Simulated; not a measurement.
Values are calculated unless marked as measured or tabulated.
The rutherfordium ion Rf2+, configuration [Rn] 5f14 7s2. Level of theory: Dirac Kohn-Sham, BLYP, spin-unpolarised, spherical densities, finite nucleus; Fermi nuclear charge, rms radius 5.95 fm (estimated from 0.836 A^(1/3) + 0.57 fm) (a radial shooting solver on a logarithmic mesh with Libxc functionals).

Spin-orbit splittings of the eigenvalues, e(l+1/2) - e(l-1/2), with zeta = 2 splitting/(2l+1) and mean radii in bohr:

\begin{tabular}{lrrrrr}
shell & occ. & splitting (eV) & zeta (eV) & <r> j=l-1/2 & <r> j=l+1/2 \\ \hline
2p & 6 & 7193 & 4795 & 0.03662 & 0.04863 \\
3p & 6 & 1709 & 1140 & 0.1130 & 0.1344 \\
3d & 10 & 317.6 & 127.0 & 0.1150 & 0.1211 \\
4p & 6 & 472.1 & 314.7 & 0.2575 & 0.2977 \\
4d & 10 & 81.68 & 32.67 & 0.2904 & 0.3016 \\
4f & 14 & 23.21 & 6.631 & 0.2826 & 0.2879 \\
5p & 6 & 126.6 & 84.43 & 0.5389 & 0.6223 \\
5d & 10 & 18.49 & 7.395 & 0.6731 & 0.7008 \\
5f & 14 & 2.996 & 0.8561 & 0.9252 & 0.9540 \\
6p & 6 & 20.76 & 13.84 & 1.255 & 1.517 \\
6d & 0 & 1.332 & 0.5327 & 2.172 & 2.299 \\
7p & 0 & 2.584 & 1.723 & 3.342 & 3.906 \\
\end{tabular}

The run behind this took 0.21 s of wall time on one thread of Arm Neoverse V2. The host was shared, so the time is rough.
